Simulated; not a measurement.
`[CH3][GeH]([SH])[Cl]` + H₂Se → `[CH3][GeH]([Cl])[SeH]` + H₂S at 500 K and 1 bar (ligand exchange at a Ge–S bond).

Calculated with an electronic-structure code (gas phase, PBE0-D4/def2-TZVP geometries, no zero-point term in ΔE). CBS: MP2 limit from def2 TZ/QZ plus the TZ coupled-cluster correction, frozen cores. This one scheme is used for every species. For Ge, Se outer-core shells are correlated without core-valence functions, which leaves a few kJ/mol of doubt a bond. Scalar relativity is left out up to krypton. Each species was taken in one conformer, which may not be the lowest.

```csv
species,CCSD(T)/CBS energy (Eh),H − E (kJ/mol),S (J/(mol·K))
`[CH3][GeH]([SH])[Cl]`,-2974.80654,192.0,420.2
H₂Se,-2401.89790,53.1,237.8
`[CH3][GeH]([Cl])[SeH]`,-4977.73636,189.7,434.9
H₂S,-398.97279,57.0,224.0
```

H − E and S are ideal-gas, rigid-rotor, harmonic terms from PBE0-D4/def2-TZVP, for one conformer and one mirror image of each species. 1 Eh = 2625.50 kJ/mol, R = 8.31446 J/(mol·K).

Problem. By hand: ΔE, ΔH, ΔS and ΔG.

Solution. ΔE = (-4977.73636) + (-398.97279) − (-2974.80654) − (-2401.89790) = -0.00471 Eh = -12.4 kJ/mol. Δ(H − E) = 189.7 + 57.0 − 192.0 − 53.1 = 1.6, so ΔH = -10.8 kJ/mol. ΔS = 434.9 + 224.0 − 420.2 − 237.8 = 0.9 J/(mol·K). ΔG = -10.8 − 500 × (0.9)/1000 = -11.2 kJ/mol.

Problem. By hand: the equilibrium constant, and the temperature at which ΔG would vanish if ΔH and ΔS stayed fixed.

Solution. log₁₀ K = −ΔG/(RT ln 10) = 1.2. ΔH and −TΔS have one sign here, so there is no such temperature.

The number of gas molecules stays the same, so ΔS is small and ΔH decides. A doubt of 5 kJ/mol in ΔE shifts log₁₀ K by 0.5 here. Other conformers and mirror images would add mixing entropy, several J/(mol·K) or more a flexible species. These are equilibria of isolated gas molecules and say nothing of rates. Largest T1 diagnostic: 0.010 (customary marks: 0.02 for closed shells, 0.045 for open ones).

ΔS is within the doubt of such terms, so its sign, and with it that verdict, could turn.

Wall-clock times of runs on species here (3 to 9 atoms): PBE0-D4/def2-TZVP relaxation (4 runs), 0.6 to 28 s each on 2 to 4 threads, plus one NVIDIA H100 GPU for one of the runs; PBE0-D4/def2-TZVP vibrational analysis (4 runs), 2.9 s to 2.9 min each on 2 to 4 threads, plus one NVIDIA H100 GPU for one of the runs. They ran on AMD EPYC 7R13 or Arm Neoverse V1 (where recorded). Some hosts and some GPUs were shared with other jobs. The program was a development build.
